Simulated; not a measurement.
Reactions of `C[CH2][Al]([OH])[OH]`.

Isolated molecules relaxed with PBE0-D4/def2-TZVP; ΔE leaves out vibrations. CBS: MP2 limit from def2 TZ/QZ plus the TZ coupled-cluster correction, frozen cores. This one scheme is used for every species. DFT in def2-TZVPP. Triplets are unrestricted, without spin–orbit coupling. For Se outer-core shells are correlated without core-valence functions, which leaves a few kJ/mol of doubt a bond. Scalar relativity is left out up to krypton. Each species was taken in one conformer, which may not be the lowest.

| reaction | CCSD/CBS(def2) (eV) | PBE-D4 (eV) | r2SCAN-D4 (eV) | PBE0-D4 (eV) | CCSD(T)/CBS(def2) (eV) |
| --- | --- | --- | --- | --- | --- |
| `C[CH2][Al]([OH])[OH]` + `[SiH3]C1B[SiH2]1` → `[OH][Al]([OH])[CH]1B[SiH2]1` + `CC[SiH3]` | -0.43 | -0.50 | -0.53 | -0.49 | -0.46 |
| `C[CH2][Al]([OH])[OH]` → `C[O][Al]([CH3])[OH]` | 0.45 | 0.41 | 0.39 | 0.42 | 0.46 |
| `C[CH2][Al]([OH])[OH]` + `F[Si](F)(F)[SeH]` → `[OH][Al]([OH])[SeH]` + `CC[Si](F)(F)F` | -0.86 | -0.77 | -0.84 | -0.83 | -0.84 |
| `C[CH2][Al]([OH])[OH]` + `C=[CH][Al]([F])[SiH3]` → `C=[CH][Al]([OH])[OH]` + `C[CH2][Al]([F])[SiH3]` | 0.03 | 0.03 | 0.03 | 0.03 | 0.03 |
| `C[CH2][Al]([OH])[OH]` + `O[SiH3]` → `[OH][Al]([OH])[O][SiH3]` + `CC` | -1.80 | -1.59 | -1.77 | -1.67 | -1.76 |
| `C[CH2][Al]([OH])[OH]` → `[OH][AlH][OH]` + `C=C` | 1.39 | 1.51 | 1.52 | 1.59 | 1.40 |
| `C[CH2][Al]([OH])[OH]` → `[CH2]` (triplet) + `[CH3][Al]([OH])[OH]` | 4.21 | 4.39 | 4.07 | 4.30 | 4.32 |
| `C[CH2][Al]([OH])[OH]` + H–F → `[OH][Al]([OH])[F]` + `CC` | -2.01 | -1.87 | -2.03 | -1.90 | -1.97 |
| `C[CH2][Al]([OH])[OH]` + H₂S → `C[CH2][Al]([OH])[SH]` + H₂O | 0.22 | 0.15 | 0.21 | 0.14 | 0.20 |
| `C[CH2][Al]([OH])[OH]` + CH₄ → `C[CH2][Al]([CH3])[OH]` + H₂O | 1.51 | 1.43 | 1.55 | 1.44 | 1.50 |

Largest T1 diagnostic: 0.014, for `[SiH3]C1B[SiH2]1`.

Wall times of runs on species here (2 to 14 atoms): PBE-D4/def2-TZVPP single point (25 runs), 0.2 to 4.8 s each on 2 to 4 threads, plus one NVIDIA H100 GPU for one of the runs; PBE0-D4/def2-TZVP vibrational analysis (21 runs), 0.8 s to 4.1 min each on 2 to 4 threads, plus one NVIDIA H100 GPU for one of the runs. They ran on various AMD EPYC, Arm Neoverse and Intel Xeon processors (where recorded). Some hosts and some GPUs were shared with other jobs. The program was a development build.
